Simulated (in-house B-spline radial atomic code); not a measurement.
Inner levels of dubnium as electrons are removed. A shift is the extra binding of the orbital against the neutral atom ([Rn] 5f14 6d3 7s2). The density at the nucleus is averaged over the nuclear charge. Computed with a B-spline radial code for spherical atoms: Dirac-Hartree-Fock, average of the configuration, finite nuclei.

For ions that NIST doesn't list, the configuration is carried over from the isoelectronic series.

```
  ion           configuration  shift of 2p1/2 (eV)  shift of 4p1/2 (eV)  shift of 3s1/2 (eV)  radius of 2p1/2 (bohr)  radius of 4p1/2 (bohr)  radius of 3s1/2 (bohr)  Σ<r²> (bohr²)  change of density at nucleus (bohr⁻³)
Db40+  [Kr] 4d10 4f14 5s2 5p3              1420.18              1332.38              1387.37                0.035971                 0.25108                 0.11919          4.553                                 3173.3
Db41+  [Kr] 4d10 4f14 5s2 5p2              1481.71               1385.5              1444.63                0.035969                 0.25093                 0.11917          4.225                                 3007.4
Db42+  [Kr] 4d10 4f14 5s2 5p1              1543.89              1439.06              1502.44                0.035967                 0.25077                 0.11916         3.9031                                 2826.6
Db43+      [Kr] 4d10 4f14 5s2              1606.74              1493.07               1560.8                0.035966                 0.25061                 0.11914         3.5872                                 2631.1
Db44+      [Kr] 4d10 4f14 5s1              1673.72              1550.95              1622.32                0.035963                 0.25038                 0.11914         3.3199                               -25788.9
Db45+          [Kr] 4d10 4f14              1741.36              1609.27              1684.37                0.035961                 0.25015                 0.11913          3.057                                 -54884
Db46+          [Kr] 4d10 4f13              1836.56              1691.73              1780.07                0.035962                 0.24936                  0.1191         2.9413                               -53322.5
Db47+          [Kr] 4d10 4f12              1933.23              1775.08              1877.16                0.035963                 0.24856                 0.11907          2.829                               -51711.1
Db48+          [Kr] 4d10 4f11              2031.35              1859.32              1975.62                0.035964                 0.24776                 0.11904         2.7201                               -50049.3
Db49+          [Kr] 4d10 4f10              2130.94              1944.45              2075.44                0.035966                 0.24695                   0.119         2.6143                               -48337.6
Db50+           [Kr] 4d10 4f9              2231.99              2030.45              2176.62                0.035967                 0.24613                 0.11897         2.5116                               -46575.6
```

Run times: 12 timed runs behind this took 0.75 to 2.5 s of wall time each (median 1 s), on one thread (processor not recorded).
